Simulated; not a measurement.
Reactions of CH₅BOSSi (`O=CSB[SiH3]`).

Calculated with an electronic-structure code (gas phase, PBE0-D4/def2-TZVP geometries, no zero-point term in ΔE). CCSD(T)/CBS is the MP2 limit (def2-TZVPP, def2-QZVPP) plus CCSD(T) − MP2 in def2-TZVPP, frozen cores. Each species was taken in one conformer, which may not be the lowest. Close contacts that the SMILES don't draw, and that count in the energies: H···Al 2.00 Å in `C[SiH]([AlH2])N[SiH3]`.

**Question.** Order these by ΔE at CCSD(T)/CBS, lowest first. (An estimate is asked.)
A. `O=CSB[SiH3]` + `[SiH3]C#CS` → `[SiH3]C#CS[SiH3]` + `BSC=O`
B. `O=CSB[SiH3]` + `FCS` → `FCS[SiH3]` + `BSC=O`
C. `O=CSB[SiH3]` + dimethyl ether → `COB[SiH3]` + `CSC=O`
D. `O=CSB[SiH3]` + `C[SiH](N)[AlH2]` → `C[SiH]([AlH2])N[SiH3]` + `BSC=O`

**Answer.** C (-24.3 kcal/mol), D (-22.1 kcal/mol), A (-18.8 kcal/mol), B (-16.8 kcal/mol).

Largest T1 diagnostic: 0.018, for `BSC=O`.

Wall times of runs on species here: PBE0-D4/def2-TZVP vibrational analysis (7 runs), 36 s to 2.3 min each. They ran on 2 to 4 threads of Arm Neoverse V1 or Intel Xeon Platinum 8488C (where recorded). Some shared hosts; development build.
